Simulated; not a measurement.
Values are calculated unless marked as measured or tabulated.
The berkelium anion Bk- inside a hard spherical wall (all orbitals vanish at R), configuration held at [Rn] 5f10 7s2 and not refilled when levels cross. Code: a radial shooting solver on a logarithmic mesh with Libxc functionals. Model: scalar-relativistic Kohn-Sham, PBEsol, spin-polarised, spherical densities, finite nucleus; open shells are filled with parallel spins first (spin-orbit coupling, left out, can overturn this in heavy ions); Fermi nuclear charge, rms radius 5.82 fm (estimated from 0.836 A^(1/3) + 0.57 fm). Eigenvalues in eV for spin up, with the zero of energy where the potential of the charges vanishes at infinity; a dash marks a level that is unbound or too diffuse for the functional's potential to be trusted. A positive occupied level is held by the wall or, in an anion where self-interaction has pushed it up, behind a barrier. The pressure on the wall is -dE/dV.

| R (bohr) | E (hartree) | kinetic (hartree) | e(6s) | e(6p) | e(7s) | e(5f) | e(7p, empty) | e(6d, empty) | pressure (GPa) |
|---|---|---|---|---|---|---|---|---|---|
| 8 | -32040.5716 | 38527.180 | -45.143 | -14.946 | 2.490 | 5.609 | 5.681 | 6.040 | 1.30 |
| 7 | -32040.5209 | 38527.353 | -43.981 | -13.844 | 3.594 | 6.757 | 7.549 | 7.272 | 3.37 |
| 5 | -32040.1583 | 38528.640 | -39.646 | -9.870 | 9.608 | 11.129 | 17.468 | 12.433 | 38.1 |
| 4 | -32039.3717 | 38531.712 | -34.412 | -5.111 | 19.818 | 16.672 | 33.101 | 19.338 | 207 |
| 3.5 | -32038.3152 | 38535.958 | -29.418 | -0.307 | 31.479 | 22.207 | 49.673 | 26.406 | 583 |
| 3 | -32035.8904 | 38545.499 | -20.851 | 8.704 | 54.590 | 32.026 | 80.356 | 39.552 | 1910 |
| 1.5 | -31936.6067 | 38878.800 | 165.53 | 242.93 | 581.31 | 191.26 | 683.47 | 341.27 | 305000 |

Time and hardware: 7 timed runs behind this took 0.38 to 0.53 s of wall time each (median 0.42 s), on one thread (processor not recorded).
